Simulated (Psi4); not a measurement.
Someone meant to run HF/6-31G* in Psi4 on HN, singlet, geometry from GFN2-xTB.

Psi4 was given this input:
```
memory 2 GB

molecule {
0 1
N    -0,00000000   -0.00000000   -0.12795744
H     0.00000000    0.00000000    0.89570205
}

set basis 6-31g*

energy('scf')
print_variables()
```

Output, abridged:

```
Traceback (most recent call last):
  File "psi4", line 375, in <module>
  File "<string>", line 15, in <module>
  File "site-packages/psi4/driver/molutil.py", line 285, in geometry
  File "site-packages/qcelemental/molparse/from_string.py", line 263, in from_string
  File "site-packages/qcelemental/molparse/from_string.py", line 243, in from_string
  File "site-packages/qcelemental/molparse/from_string.py", line 190, in parse_as_xyz_ish

qcelemental.exceptions.MoleculeFormatError: Unprocessable Molecule remnants under [psi4, xyz, xyz+, psi4+]:
0 1

Printing out the relevant lines from the Psithon --> Python processed input file:
    from psi4.driver.wrapper_database import database, db, DB_RGT, DB_RXN
    from psi4.driver.wrapper_autofrag import auto_fragments
    psi4_io = core.IOManager.shared_object()
    core.set_memory_bytes(2000000000)

--> geometry("""
    0 1
    N    -0,00000000   -0.00000000   -0.12795744
    H     0.00000000    0.00000000    0.89570205
    """)
    core.IO.set_default_namespace("")

!------------------------------------------------------------------!
!                                                                  !
!  Unprocessable Molecule remnants under [psi4, xyz, xyz+, psi4+]: !
! 0 1                                                              !
!                                                                  !
!------------------------------------------------------------------!
```

Q: Diagnose this run.

A: A coordinate of atom 1 has a decimal comma. The program stops before any SCF cycle: `qcelemental.exceptions.MoleculeFormatError: Unprocessable Molecule remnants under [psi4, xyz, xyz+, psi4+]:`. Mend: use a decimal point.
```diff
 0 1
-N    -0,00000000   -0.00000000   -0.12795744
+  N    -0.00000000   -0.00000000   -0.12795744
```
The mended run converges to -54.84986 Eh. This is the closed-shell RHF singlet, with one of the two π orbitals doubly occupied; the ground state of NH is a triplet.
